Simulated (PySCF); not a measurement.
Job file and geometry (Å, from GFN2-xTB) of an NMR shielding run on SMILES C[S][Ga@@H-]([C]#C)[N+]#CC, C5H8GaNS, PySCF 2.14.0, density-fitted response routines, GIAO PBE0/pcSseg-1 NMR shielding, non-relativistic, gas phase; density fitting, a coarse starting grid and PySCF grid level 2 are the driver's defaults:

```
$ OMP_NUM_THREADS=1 python probes_run.py task.json out

{"job": {"kind": "nmr", "xc": "PBE0", "basis": "pcSseg-1"}, "charge": 0, "multiplicity": 1}
C      2.060880     1.837458     2.019587
C      1.391085     0.871489     1.739901
Ga     0.453918    -0.773451     1.230954
N     -1.408979     0.030409     0.661746
C     -2.305831     0.047096    -0.055886
C     -3.408955     0.075585    -0.954446
S      1.057326    -1.653608    -0.750562
C      2.478599    -0.569999    -1.172430
H      2.619289     2.693474     2.284502
H     -0.130313    -1.681937     2.337828
H     -4.268510    -0.414641    -0.497488
H     -3.134501    -0.452362    -1.868630
H     -3.662944     1.108199    -1.192980
H      2.463710    -0.431979    -2.248976
H      3.398547    -1.067383    -0.877461
H      2.389081     0.390593    -0.667070
```

Problem. What does the program print?

Solution. 
```
coarse grid: 64528 points
cycle   1  E = -2572.0158835621  dE =  2.025e-01  |g| = 1.086e+00  |ddm| = 3.849e+00
cycle   2  E = -2571.8773248797  dE =  1.386e-01  |g| = 1.411e+00  |ddm| = 1.596e+00
cycle   3  E = -2572.1302025132  dE = -2.529e-01  |g| = 3.470e-01  |ddm| = 9.844e-01
cycle   4  E = -2572.1534638477  dE = -2.326e-02  |g| = 1.096e-01  |ddm| = 2.406e-01
cycle   5  E = -2572.1556739024  dE = -2.210e-03  |g| = 2.026e-02  |ddm| = 8.631e-02
cycle   6  E = -2572.1557543615  dE = -8.046e-05  |g| = 1.028e-02  |ddm| = 2.336e-02
cycle   7  E = -2572.1557786179  dE = -2.426e-05  |g| = 2.900e-03  |ddm| = 8.057e-03
cycle   8  E = -2572.1557807027  dE = -2.085e-06  |g| = 5.302e-04  |ddm| = 2.278e-03
final grid: 135048 points
cycle   9  E = -2572.1557987630  dE =  4.488e-08  |g| = 8.315e-04  |ddm| = 2.263e-03
cycle  10  E = -2572.1557982613  dE =  5.017e-07  |g| = 1.659e-03  |ddm| = 1.712e-03
cycle  11  E = -2572.1557989249  dE = -6.636e-07  |g| = 2.764e-04  |ddm| = 1.142e-03
cycle  12  E = -2572.1557989436  dE = -1.869e-08  |g| = 2.923e-05  |ddm| = 2.192e-04
cycle  13  E = -2572.1557989438  dE = -1.846e-10  |g| = 1.088e-05  |ddm| = 2.785e-05
converged SCF energy = -2572.1557989438

GIAO shielding tensors (ppm)
atom      isotropic    diamagn.    paramagn.     s11        s22        s33       span
  0 C       83.143     260.943    -177.800     -5.622      1.192    253.859    259.481
  1 C       91.089     265.397    -174.309     -9.482     -5.814    288.563    298.045
  2 Ga    1471.852    2637.138   -1165.286   1351.612   1442.504   1621.440    269.828
  3 N       12.518     339.608    -327.090   -149.584   -137.391    324.529    474.114
  4 C       55.516     271.741    -216.225    -52.461    -48.667    267.677    320.138
  5 C      185.693     250.053     -64.361    175.822    178.562    202.694     26.871
  6 S      678.964    1059.868    -380.904    588.230    667.510    781.153    192.924
  7 C      170.806     250.716     -79.910    157.750    164.669    190.001     32.251
  8 H       29.957      33.442      -3.484     24.331     24.723     40.819     16.488
  9 H       26.987      27.654      -0.667     20.302     21.930     38.728     18.426
 10 H       29.477      24.873       4.604     24.409     27.026     36.995     12.586
 11 H       29.357      29.329       0.028     24.177     28.327     35.569     11.392
 12 H       29.442      27.167       2.275     24.428     27.155     36.744     12.316
 13 H       29.677      30.790      -1.113     23.606     27.126     38.300     14.695
 14 H       29.431      29.087       0.345     23.558     26.502     38.235     14.677
 15 H       28.778      32.028      -3.250     21.809     29.808     34.717     12.909
```

Relativistic effects, spin–orbit coupling among them, are left out; they matter for Ga and for the light atoms bonded to it.

Size and cost of the density-fitted run: 207 basis functions, 69 s wall time on 1 thread of an Arm Neoverse N1, shared host; peak memory 1 GiB.
